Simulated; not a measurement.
Reactions of C₂H₈AlN (`C[N](C)[AlH2]`).

Gas-phase electronic energies from the program, PBE0-D4/def2-TZVP geometries. CCSD(T)/CBS adds triple-zeta CCSD(T) − MP2 to the extrapolated MP2 energy (def2 sets, frozen cores). This one scheme is used for every species. Double bonds are as drawn, so ΔE can hold a change between cis and trans. DFT in def2-TZVPP. For Ge outer-core shells are correlated without core-valence functions, which leaves a few kJ/mol of doubt a bond. Scalar relativity is left out up to krypton. One conformer a species, not always the lowest. Close contacts that the SMILES don't draw, and that count in the energies: H···Al 1.95 Å in `BN([SiH3])[CH2][AlH2]`.

```json
{"reaction": "`C[N](C)[AlH2]` → `CC[NH][AlH2]`", "ωB97M-V (kcal/mol)": "-8.7", "r2SCAN-D4 (kcal/mol)": "-8.5", "HF/CBS(def2) (kcal/mol)": "-9.4", "CCSD/CBS(def2) (kcal/mol)": "-9.2", "CCSD(T)/CBS(def2) (kcal/mol)": "-8.9"}
{"reaction": "`C[N](C)[AlH2]` → `[CH3][Al]([CH3])[NH2]`", "ωB97M-V (kcal/mol)": "-37.9", "r2SCAN-D4 (kcal/mol)": "-38.7", "HF/CBS(def2) (kcal/mol)": "-34.3", "CCSD/CBS(def2) (kcal/mol)": "-38.1", "CCSD(T)/CBS(def2) (kcal/mol)": "-38.0"}
{"reaction": "`C[N](C)[AlH2]` → `[AlH3]` + `C=NC`", "ωB97M-V (kcal/mol)": "50.8", "r2SCAN-D4 (kcal/mol)": "52.4", "HF/CBS(def2) (kcal/mol)": "42.5", "CCSD/CBS(def2) (kcal/mol)": "50.4", "CCSD(T)/CBS(def2) (kcal/mol)": "50.6"}
{"reaction": "`C[N](C)[AlH2]` + `F/C=C\\S` → `F/C=C/[S][AlH2]` + dimethylamine", "ωB97M-V (kcal/mol)": "-2.6", "r2SCAN-D4 (kcal/mol)": "-2.9", "HF/CBS(def2) (kcal/mol)": "-0.1", "CCSD/CBS(def2) (kcal/mol)": "-1.3", "CCSD(T)/CBS(def2) (kcal/mol)": "-1.8"}
{"reaction": "`C[N](C)[AlH2]` + `BN([SiH3])CC` → `BN([SiH3])[CH2][AlH2]` + `CN(C)C`", "ωB97M-V (kcal/mol)": "25.7", "r2SCAN-D4 (kcal/mol)": "25.4", "HF/CBS(def2) (kcal/mol)": "29.3", "CCSD/CBS(def2) (kcal/mol)": "26.6", "CCSD(T)/CBS(def2) (kcal/mol)": "26.1"}
{"reaction": "`C[N](C)[AlH2]` + `COB[SiH2][SiH3]` → `[AlH2][O]B[SiH2][SiH3]` + `CN(C)C`", "ωB97M-V (kcal/mol)": "-17.8", "r2SCAN-D4 (kcal/mol)": "-17.8", "HF/CBS(def2) (kcal/mol)": "-20.5", "CCSD/CBS(def2) (kcal/mol)": "-18.8", "CCSD(T)/CBS(def2) (kcal/mol)": "-18.3"}
{"reaction": "`C[N](C)[AlH2]` + `[BH2][GeH2][CH3]` → `[CH3][GeH2][BH][AlH2]` + dimethylamine", "ωB97M-V (kcal/mol)": "27.5", "r2SCAN-D4 (kcal/mol)": "26.4", "HF/CBS(def2) (kcal/mol)": "26.9", "CCSD/CBS(def2) (kcal/mol)": "26.6", "CCSD(T)/CBS(def2) (kcal/mol)": "26.9"}
{"reaction": "`C[N](C)[AlH2]` + `NC(O)=S` → `NC(=S)[O][AlH2]` + dimethylamine", "ωB97M-V (kcal/mol)": "-2.1", "r2SCAN-D4 (kcal/mol)": "-1.8", "HF/CBS(def2) (kcal/mol)": "-6.6", "CCSD/CBS(def2) (kcal/mol)": "-3.3", "CCSD(T)/CBS(def2) (kcal/mol)": "-2.7"}
```

Largest T1 diagnostic: 0.017, for `NC(=S)[O][AlH2]`.

Wall-clock times of runs on species here (4 to 15 atoms): PBE0-D4/def2-TZVPP single point (17 runs), 0.35 to 7 s each on 2 to 4 threads; r2SCAN-D4/def2-TZVPP single point (17 runs), 0.85 to 11 s each on 2 to 4 threads; B97M-V/def2-TZVPP single point (12 runs), 1 to 22 s each on 2 to 4 threads; PBE0-D4/def2-TZVP relaxation (17 runs), 1.1 s to 3.1 min each on 2 to 4 threads; CCSD(T)/def2-TZVPP single point (17 runs), 0.85 s to 24 min each on 2 to 4 threads, plus one NVIDIA H100 GPU for one of the runs; PBE0-D4/def2-TZVP vibrational analysis (12 runs), 6 s to 7.2 min each on 2 to 4 threads. They ran on various AMD EPYC, Arm Neoverse and Intel Xeon processors (where recorded). Some hosts and some GPUs were shared, so the times are rough. The program was a development build.
